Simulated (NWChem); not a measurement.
Molecule: BNH$_{6}$; SMILES of its parts B.N

```xyz
8

B      0.0000     0.0000     0.9258
H      1.1609     0.2125     1.2515
H     -0.7645     0.8992     1.2515
H     -0.3965    -1.1116     1.2515
N      0.0000     0.0000    -0.7099
H      0.6142    -0.7264    -1.0797
H      0.3220     0.8951    -1.0797
H     -0.9362    -0.1687    -1.0797
```
Atoms are numbered in this order, from 1.

Coordinates come from a PBE0/def2-SVP optimisation.

 Unshifted, non-relativistic core excitations; the lowest 4 roots alone, so stronger bands may lie above.

**Question.** List the first B K-edge excitations from PBE0/6-311G** (spherical d), restricted-window TDA (NWChem).

**Answer.** 
```
state  energy (eV)  dipole oscillator strength           leading excitation (squared amplitude)
-----  -----------  --------------------------  -----------------------------------------------
S1           181.2                      0.0065    1s of atom 1 or its equivalents → LUMO (0.98)
S2           183.2                      0.0014  1s of atom 1 or its equivalents → LUMO+1 (0.99)
S3           183.2                      0.0014  1s of atom 1 or its equivalents → LUMO+2 (0.99)
S4           184.6                      0.0186  1s of atom 1 or its equivalents → LUMO+3 (0.51)
```
